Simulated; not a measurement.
The americium ion Am4+, configuration [Hg] 5f5 6p5 6f1 (not the ground configuration).

Method: Dirac Kohn-Sham, HCTH/407, spin-unpolarised, spherical densities, finite nucleus; open shells fill j = l - 1/2 first; Fermi nuclear charge, rms radius 5.9048 fm; computed with a radial shooting solver on a logarithmic mesh with Libxc functionals.

Energy parts (eV):
total: -830138.86
kinetic: 1033083.08
electron-nucleus: -2153104.87
Hartree: 304088.99
exchange-correlation: -14206.05

Orbitals (lengths in bohr, moments of r in powers of bohr; r(max) is where P^2 peaks):
| orbital | occ. | eigenvalue (eV) | r(max) |
|---|---|---|---|
| 1s1/2 | 2 | -125099.6 | 0.007668 |
| 2s1/2 | 2 | -23710.85 | 0.04624 |
| 2p1/2 | 2 | -22926.13 | 0.03266 |
| 2p3/2 | 4 | -18433.16 | 0.04199 |
| 3s1/2 | 2 | -6088.910 | 0.1307 |
| 3p1/2 | 2 | -5723.916 | 0.1206 |
| 3p3/2 | 4 | -4679.444 | 0.1391 |
| 3d3/2 | 4 | -4095.751 | 0.1066 |
| 3d5/2 | 6 | -3887.301 | 0.1115 |
| 4s1/2 | 2 | -1618.928 | 0.2902 |
| 4p1/2 | 2 | -1451.312 | 0.2856 |
| 4p3/2 | 4 | -1174.067 | 0.3211 |
| 4d3/2 | 4 | -905.8036 | 0.3081 |
| 4d5/2 | 6 | -855.2374 | 0.3182 |
| 4f5/2 | 6 | -501.5611 | 0.2682 |
| 4f7/2 | 8 | -487.9875 | 0.2726 |
| 5s1/2 | 2 | -403.5484 | 0.5974 |
| 5p1/2 | 2 | -336.4284 | 0.6121 |
| 5p3/2 | 4 | -267.8666 | 0.6842 |
| 5d3/2 | 4 | -168.7239 | 0.7320 |
| 5d5/2 | 6 | -158.3989 | 0.7550 |
| 5f5/2 | 5 | -51.8305 | 0.9218 |
| 5f7/2 | 0 | -50.3878 | 0.9383 |
| 6s1/2 | 2 | -98.0382 | 1.248 |
| 6p1/2 | 2 | -77.1947 | 1.344 |
| 6p3/2 | 3 | -64.3328 | 1.518 |
| 6d3/2 | 0 | -38.6720 | 1.864 |
| 6d5/2 | 0 | -37.2947 | 1.926 |
| 6f5/2 | 1 | -18.0839 | 3.388 |
| 6f7/2 | 0 | -17.9551 | 3.430 |
| 7s1/2 | 0 | -34.6778 | 2.699 |
| 7p1/2 | 0 | -28.7630 | 3.015 |
| 7p3/2 | 0 | -25.9575 | 3.348 |
| 7f5/2 | 0 | -10.8181 | 6.633 |
| 7f7/2 | 0 | -10.7423 | 6.672 |

The highest occupied level is 6f5/2 at -18.084 eV. The configuration is held as typed, so some empty levels lie below it. Summed over all electrons, <r^2> = 58.06 bohr^2, which gives a Langevin (diamagnetic) susceptibility term of -46 x 10^-6 cm^3/mol. The density falls to 0.001 e/bohr^3 at r = 4.41 bohr. The electron density at the nucleus is 7.875e+06 e/bohr^3.

The run behind this took 0.33 s (wall time) on one thread (processor not recorded).
